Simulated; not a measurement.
Results of a calculation; reference values are marked as such.
Species: Ho IV. Configuration: [Kr] 4d10 4f10.5 5s2 5p5.5 (fractional occupations, a model configuration). Code: a radial shooting solver on a logarithmic mesh with Libxc functionals. Model: scalar-relativistic Kohn-Sham, BLYP, spin-polarised, spherical densities, finite nucleus; open shells are filled with parallel spins first (spin-orbit coupling, left out, can overturn this in heavy ions); Fermi nuclear charge, rms radius 5.2022 fm.

Unscreened Slater integrals over Kohn-Sham orbitals (eV). They are taken over the spin-up orbitals. Empty in this configuration: 5d.

integral    value
F0(4f,4f)  31.974
F2(4f,4f)  14.957
F4(4f,4f)  9.3364
F6(4f,4f)  6.7033
F0(4f,5p)  20.131
F2(4f,5p)  6.9093
G2(4f,5p)  3.6411
G4(4f,5p)  2.7981
F0(4f,5s)  22.649
G3(4f,5s)  4.2653
F0(4f,5d)  14.752
F2(4f,5d)  3.6942
F4(4f,5d)  1.8150
G1(4f,5d)  1.8285
G3(4f,5d)  1.4480
G5(4f,5d)  1.0942
F0(5p,5p)  16.792
F2(5p,5p)  9.0591
F0(5p,5s)  17.978
G1(5p,5s)  12.007
F0(5p,5d)  13.411
F2(5p,5d)  6.4541
G1(5p,5d)  7.5341
G3(5p,5d)  4.6444
F0(5s,5s)  19.535
F0(5s,5d)  13.924
G2(5s,5d)  4.6970
F0(5d,5d)  11.590
F2(5d,5d)  6.0745
F4(5d,5d)  4.0134

Derived for the open shells (J is the average intra-shell exchange parameter used in DFT+U). 4f: F4/F2 = 0.624, F6/F2 = 0.448, J = (286 F2 + 195 F4 + 250 F6)/6435 = 1.208 eV. 5p: J = F2/5 = 1.812 eV.

Run time: the calculation behind this took 0.4 s of wall time on one thread (processor not recorded).
